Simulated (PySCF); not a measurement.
CH₃GeNO. Atoms are numbered in the order given.

```xyz
7

Ge     0.0208     1.1192     0.0000
N     -0.1912    -0.6937     0.0000
C     -0.0349    -1.8816     0.0000
O      0.0843    -3.0503     0.0000
H      1.5289     1.4242     0.0000
H     -0.6600     1.6554    -1.2689
H     -0.6600     1.6554     1.2689
```

Coordinates come from a B3LYP-D3(BJ)/def2-SVP optimisation.

Method: B3LYP-D3(BJ)/def2-SVP run with PySCF 2.14.0.

Frequencies are harmonic and unscaled.

A small imaginary wavenumber (i) marks a very flat motion, where grid noise or a shallow saddle decides the sign.

**Question.** Give all harmonic wavenumbers and intensities. (An estimate is asked for; the answer gives what the named calculation found.)

**Answer.** 
| mode | ν (cm⁻¹) | IR (km/mol) | moving atoms (share of kinetic energy) |
|---|---|---|---|
| 1 | 15i | 1.3 | N 62 %, O 18 %, H 16 % |
| 2 | 32 | 2.0 | N 65 %, O 22 % |
| 3 | 462 | 76.3 | Ge 34 %, O 31 %, C 19 %, N 16 % |
| 4 | 605 | 27.8 | C 73 %, O 16 %, N 11 % |
| 5 | 610 | 20.8 | C 72 %, O 15 %, N 10 % |
| 6 | 646 | 53.1 | H 88 % |
| 7 | 652 | 42.9 | H 91 % |
| 8 | 874 | 49.9 | H 99 % |
| 9 | 874 | 227.1 | H 97 % |
| 10 | 878 | 50.8 | H 99 % |
| 11 | 1494 | 8.5 | N 55 %, O 43 % |
| 12 | 2149 | 109.8 | H 99 % |
| 13 | 2161 | 113.1 | H 99 % |
| 14 | 2161 | 114.3 | H 98 % |
| 15 | 2445 | 1362.1 | C 69 %, N 19 %, O 11 % |
